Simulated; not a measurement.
Input:

Input:
```yaml
crystal:
  periodic: [false, false, false]
  atoms:
    - {symbol: In, position_ang: [-0.00000000, -0.00000000, -0.61884241]}
    - {symbol: Cl, position_ang: [0.00000000, 0.00000000, 1.78372224]}
basis:
  gaussian:
    orbitals: def2-TZVP
hamiltonian:
  xc: {name: HF}
magnetization: {spin_polarized: true, initial_magnetization: 2}
relax: {f_tol: 0.003, max_steps: 100}
```

Question: Which total energy does the run end on?

Answer: -648.71757 Eh (HF/def2-TZVP). The basis has 87 functions.

This is an excited triplet: at this geometry the singlet lies 3.24 eV lower at CCSD(T)/CBS(def2-TZVPPD,def2-QZVPPD).
